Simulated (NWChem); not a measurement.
|  | SMILES | formula | geometry optimised at |
|---|---|---|---|
| A | [NH2][AlH][OH] | AlNH4O | PBE0/def2-SVP |
| B | [OH][BiH][OH] | BiH3O2 | PBE0/def2-SVP |
| C | [NH2][InH][OH] | InNH4O | PBE0/def2-SVP |
| D | [OH][InH][OH] | InH3O2 | PBE0/def2-SVP |

Problem. Rank by static isotropic polarisability, lowest first, as NWChem gives it at B3LYP/def2-SVPD; def2 core potentials past Kr. Flexible species stand in one conformer each, which need not be the lowest.

Solution. A (40.6 bohr³), D (45.4 bohr³), C (51.4 bohr³), B (55.8 bohr³)
